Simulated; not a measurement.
Reactions of CH$_{7}$BSn (`B[CH2][SnH3]`).

Computed with an electronic-structure code on PBE0-D4/def2-TZVP structures; ΔE is electronic, products minus reactants. CCSD(T)/CBS adds triple-zeta CCSD(T) − MP2 to the extrapolated MP2 energy (def2 sets, frozen cores). This one scheme is used for every species. DFT in def2-TZVPP. Elements past krypton have def2 core potentials. For Ga, Ge, Sn outer-core shells are correlated without core-valence functions, which leaves a few kJ/mol of doubt a bond. Scalar relativity is left out up to krypton. Each species was taken in one conformer, which may not be the lowest.

| reaction | ωB97M-V (kJ/mol) | PBE0-D4 (kJ/mol) | PBE-D4 (kJ/mol) | r2SCAN-D4 (kJ/mol) | CCSD(T)/CBS(def2) (kJ/mol) |
| --- | --- | --- | --- | --- | --- |
| `B[CH2][SnH3]` + `OC(F)CF` → `B[C@@H](F)[C@H](O)F` + `[CH3][SnH3]` | 39 | 44 | 45 | 43 | 44 |
| `B[CH2][SnH3]` + `[SiH3]NCBCl` → `ClB[CH2][SnH3]` + `BCN[SiH3]` | -3 | -3 | -2 | -3 | -2 |
| `B[CH2][SnH3]` + `C[N]1[CH2][AlH]1` → `B[N]1[CH2][AlH]1` + `C[CH2][SnH3]` | -114 | -109 | -106 | -109 | -111 |
| `B[CH2][SnH3]` + `N=C=O` → `O=C=[N][SnH3]` + `BC` | -34 | -29 | -21 | -31 | -32 |
| `B[CH2][SnH3]` + `C=C[SiH](F)F` → `B[SiH](F)C=C` + `F[CH2][SnH3]` | 332 | 321 | 311 | 330 | 339 |
| `B[CH2][SnH3]` + `[GaH3]` → `[BH2][GaH2]` + `[CH3][SnH3]` | 50 | 47 | 46 | 48 | 45 |
| `B[CH2][SnH3]` + `[SH][GeH3]` → `B[S][GeH3]` + `[CH3][SnH3]` | -61 | -63 | -64 | -64 | -61 |
| `B[CH2][SnH3]` + `[CH3][AlH][CH]=O` → `[CH3][AlH][SnH3]` + `BCC=O` | -44 | -58 | -54 | -55 | -42 |
| `B[CH2][SnH3]` + `B[SiH](Cl)BN` → `B[SiH](Cl)[SnH3]` + `BCBN` | -40 | -47 | -57 | -49 | -33 |
| `B[CH2][SnH3]` + `OC1([SiH3])[SiH2]S1` → `[SiH3]B[CH2][SnH3]` + `OC1[SiH2]S1` | 12 | 3 | 3 | 8 | 10 |

Largest T1 diagnostic: 0.018, for `N=C=O`.

Wall times of runs on species here (4 to 13 atoms): PBE-D4/def2-TZVPP single point (29 runs), 0.8 to 5.5 s each; r2SCAN-D4/def2-TZVPP single point (29 runs), 1.3 to 12 s each; PBE0-D4/def2-TZVP relaxation (29 runs), 2.3 s to 3 min each; PBE0-D4/def2-TZVP vibrational analysis (24 runs), 14 s to 5.3 min each. They ran on 2 to 4 threads of various Arm Neoverse and Intel Xeon processors (where recorded). Some hosts were shared, so the times are rough. The program was a development build.
